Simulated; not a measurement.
The numbers below are computed, except where a source is named.
Task: Th I, 90 electrons, occupied as [Hg] 6p5 6d2 7s2 7p1 (not the ground configuration). Level of theory: Dirac Kohn-Sham, PW91, spin-unpolarised, spherical densities, point nucleus; open shells are shared between the two j in proportion to 2j + 1 (a radial shooting solver on a logarithmic mesh with Libxc functionals). Some entries of the table are withheld. Estimate them.

orbital,occ.,eigenvalue (hartree),r(max) (bohr)
1s1/2,2,(1),0.008434
2s1/2,2,-747.7574,0.05016
2p1/2,2,-720.3861,0.03601
2p3/2,4,-594.1259,0.04469
3s1/2,2,-187.5071,0.1414
3p1/2,2,-175.1095,0.1311
3p3/2,4,-146.1899,0.1484
3d3/2,4,(2),0.1144
3d5/2,6,(3),0.1190
4s1/2,2,-47.27680,0.3154
4p1/2,2,-41.73711,0.3116
4p3/2,4,-34.28284,0.3455
4d3/2,4,-25.43078,0.3337
4d5/2,6,-24.05301,0.3436
4f5/2,6,-12.44266,(4)
4f7/2,8,-12.09141,(5)
5s1/2,2,-10.55616,0.6606
5p1/2,2,-8.44923,0.6819
5p3/2,4,-6.73950,0.7536
5d3/2,4,-3.66215,0.8213
5d5/2,6,-3.41017,0.8452
6s1/2,2,-1.84077,(6)
6p1/2,1.66667,-1.22326,1.535
6p3/2,3.33333,-0.92124,1.715
7s1/2,2,-0.22033,3.346
6d3/2,0.8,-0.21708,2.262
6d5/2,1.2,-0.19260,2.351
7p1/2,0.333333,-0.10159,4.058
7p3/2,0.666667,-0.07095,4.633

Result: 
(1) 1s1/2 eigenvalue (hartree): -4036.190
(2) 3d3/2 eigenvalue (hartree): -126.4597
(3) 3d5/2 eigenvalue (hartree): -120.5292
(4) 4f5/2 r(max) (bohr): 0.2942
(5) 4f7/2 r(max) (bohr): 0.2985
(6) 6s1/2 r(max) (bohr): 1.408

Cost: the calculation behind this took 0.27 s of wall time on one thread (processor not recorded).
